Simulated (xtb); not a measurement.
xtb input (GFN1-xTB):

```bash
xtb mol.xyz --gfn 1 --sp --chrg 0 --uhf 1
```
mol.xyz:
```
5

Cl     1.80969569     0.20681023    -0.06841013
C      0.58736996    -0.91028273    -0.03211358
C     -0.71795300    -0.91441135     0.01870081
Cl    -1.68728524     0.54456140     0.07125901
H     -1.29747925    -1.82515317     0.03204563
```

Output:

```
           -------------------------------------------------
          |                Calculation Setup                |
           -------------------------------------------------

           -------------------------------------------------
          |                 G F N 1 - x T B                 |
           -------------------------------------------------

        Reference                      10.1021/acs.jctc.7b00118
      * Hamiltonian:
        H0-scaling (s, p, d)           1.850000    2.250000    2.000000
        zeta-weighting                 0.000000
      * Dispersion:
        s8                             2.400000
        a1                             0.630000
        a2                             5.000000
        s9                             0.000000
      * Repulsion:
        kExp                           1.500000
        rExp                           1.000000
      * Coulomb:
        alpha                          2.000000
        third order                    atomic
        anisotropic                    false
      * Halogen bond correction:
        rad-scale                      1.300000
        damping                        0.440000

          ...................................................
          :                      SETUP                      :
          :.................................................:
          :  # basis functions                  30          :
          :  # atomic orbitals                  28          :
          :  # shells                           12          :
          :  # electrons                        23          :
          :  # halogen bonds                     0          :
          :  max. iterations                   250          :
          :  Hamiltonian                  GFN1-xTB          :
          :  restarted?                      false          :
          :  GBSA solvation                  false          :
          :  PC potential                    false          :
          :  electronic temp.          300.0000000     K    :
          :  accuracy                    1.0000000          :
          :  -> integral cutoff          0.2500000E+02      :
          :  -> integral neglect         0.1000000E-07      :
          :  -> SCF convergence          0.1000000E-05 Eh   :
          :  -> wf. convergence          0.2000000E-04 e    :
          :  Broyden damping             0.4000000          :
          :  net charge                          0          :
          :  unpaired electrons                  1          :
          ...................................................

 iter      E             dE          RMSdq      gap      omega  full diag
   1    -13.2391790 -0.132392E+02  0.792E+00    3.43       0.0  T
   2    -13.2433471 -0.416815E-02  0.480E+00    3.50       1.0  T
   3    -13.2421983  0.114890E-02  0.807E-01    3.38       1.0  T
   4    -13.2439393 -0.174108E-02  0.148E-01    3.46       1.0  T
   5    -13.2439766 -0.372988E-04  0.328E-02    3.46       1.4  T
   6    -13.2439782 -0.155741E-05  0.418E-03    3.46      10.7  T
   7    -13.2439782 -0.266258E-07  0.547E-04    3.46      81.8  T
   8    -13.2439782 -0.858977E-09  0.355E-04    3.46     125.8  T
   9    -13.2439782 -0.269260E-10  0.136E-05    3.46    3294.3  T
  10    -13.2439782 -0.550671E-12  0.831E-07    3.46   53785.4  T

   *** convergence criteria satisfied after 10 iterations ***

         #    Occupation            Energy/Eh            Energy/eV
      -------------------------------------------------------------
         1        2.0000           -0.9335273             -25.4026
       ...           ...                  ...                  ...
         6        2.0000           -0.5487875             -14.9333
         7        2.0000           -0.5234409             -14.2436
         8        2.0000           -0.4949821             -13.4691
         9        2.0000           -0.4854382             -13.2094
        10        2.0000           -0.4571458             -12.4396
        11        2.0000           -0.4205092             -11.4426
        12        1.0000           -0.3763430             -10.2408 (HOMO)
        13                         -0.2492427              -6.7822 (LUMO)
        14                         -0.1869914              -5.0883
        15                         -0.1676509              -4.5620
        16                         -0.1005158              -2.7352
        17                         -0.0619058              -1.6845
       ...                                ...                  ...
        28                          0.6790487              18.4779
      -------------------------------------------------------------
                  HL-Gap            0.1271002 Eh            3.4586 eV
             Fermi-level           -0.3556095 Eh           -9.6766 eV

 SCC (total)                   0 d,  0 h,  0 min,  0.005 sec
 SCC setup                      ...        0 min,  0.000 sec (  1.985%)
 Dispersion                     ...        0 min,  0.000 sec (  0.905%)
 classical contributions        ...        0 min,  0.000 sec (  0.404%)
 integral evaluation            ...        0 min,  0.001 sec ( 25.584%)
 iterations                     ...        0 min,  0.002 sec ( 35.997%)
 molecular gradient             ...        0 min,  0.002 sec ( 31.541%)
 printout                       ...        0 min,  0.000 sec (  3.308%)

         :::::::::::::::::::::::::::::::::::::::::::::::::::::
         ::                     SUMMARY                     ::
         :::::::::::::::::::::::::::::::::::::::::::::::::::::
         :: total energy             -13.151444952063 Eh    ::
         :: gradient norm              0.021613976132 Eh/a0 ::
         :: HOMO-LUMO gap              3.458573765342 eV    ::
         ::.................................................::
         :: SCC energy               -13.243978218115 Eh    ::
         :: -> electrostatic           0.002295856108 Eh    ::
         :: repulsion energy           0.094303142847 Eh    ::
         :: dispersion energy         -0.001769876796 Eh    ::
         :: halogen bond corr.         0.000000000000 Eh    ::
         :: add. restraining           0.000000000000 Eh    ::
         :: total charge              -0.000000000000 e     ::
         :::::::::::::::::::::::::::::::::::::::::::::::::::::

           -------------------------------------------------
          |                Property Printout                |
           -------------------------------------------------

    * Orbital Energies and Occupations

         #    Occupation            Energy/Eh            Energy/eV
      -------------------------------------------------------------
         1        2.0000           -0.9335273             -25.4026
         2        2.0000           -0.9056138             -24.6430
         3        2.0000           -0.6595008             -17.9459
         4        2.0000           -0.6029515             -16.4071
         5        2.0000           -0.5534362             -15.0598
         6        2.0000           -0.5487875             -14.9333
         7        2.0000           -0.5234409             -14.2436
         8        2.0000           -0.4949821             -13.4691
         9        2.0000           -0.4854382             -13.2094
        10        2.0000           -0.4571458             -12.4396
        11        2.0000           -0.4205092             -11.4426
        12        1.0000           -0.3763430             -10.2408 (HOMO)
        13                         -0.2492427              -6.7822 (LUMO)
        14                         -0.1869914              -5.0883
        15                         -0.1676509              -4.5620
        16                         -0.1005158              -2.7352
Note: The following floating-point exceptions are signalling: IEEE_DENORMAL
normal termination of xtb
        17                         -0.0619058              -1.6845
        18                         -0.0619015              -1.6844
        19                         -0.0415284              -1.1300
        20                         -0.0358003              -0.9742
        21                         -0.0355844              -0.9683
        22                         -0.0252138              -0.6861
        23                         -0.0235208              -0.6400
       ...                                ...                  ...
        28                          0.6790487              18.4779
      -------------------------------------------------------------
                  HL-Gap            0.1271002 Eh            3.4586 eV
             Fermi-level           -0.3556095 Eh           -9.6766 eV

  Mulliken/CM5 charges         n(s)   n(p)   n(d)
     1Cl    0.03023  0.03036   1.935  5.016  0.019
     2C     0.00379 -0.00045   1.165  2.831  0.000
     3C     0.03990 -0.00934   1.054  2.906  0.000
     4Cl   -0.11909 -0.12231   1.950  5.174 -0.005
     5H     0.04517  0.10174   0.955  0.000  0.000

Wiberg/Mayer (AO) data.
largest (>0.10) Wiberg bond orders for each atom

 ---------------------------------------------------------------------------
     #   Z sym  total        # sym  WBO       # sym  WBO       # sym  WBO
 ---------------------------------------------------------------------------
     1  17 Cl   1.463 --     2 C    1.301
     2   6 C    3.437 --     3 C    1.971     1 Cl   1.301     4 Cl   0.143
     3   6 C    3.937 --     2 C    1.971     5 H    0.963     4 Cl   0.905
     4  17 Cl   1.108 --     3 C    0.905     2 C    0.143
     5   1 H    1.019 --     3 C    0.963
 ---------------------------------------------------------------------------

Topologies differ in total number of bonds
Writing topology from bond orders to xtbtopo.mol

 dipole moment from electron density (au)
     X       Y       Z
   0.2449  -0.3433  -0.0130  total (Debye):    1.072

           -------------------------------------------------
          | TOTAL ENERGY              -13.151444952063 Eh   |
          | GRADIENT NORM               0.021613976132 Eh/α |
          | HOMO-LUMO GAP               3.458573765342 eV   |
           -------------------------------------------------

------------------------------------------------------------------------
------------------------------------------------------------------------
 total:
 SCF:
```
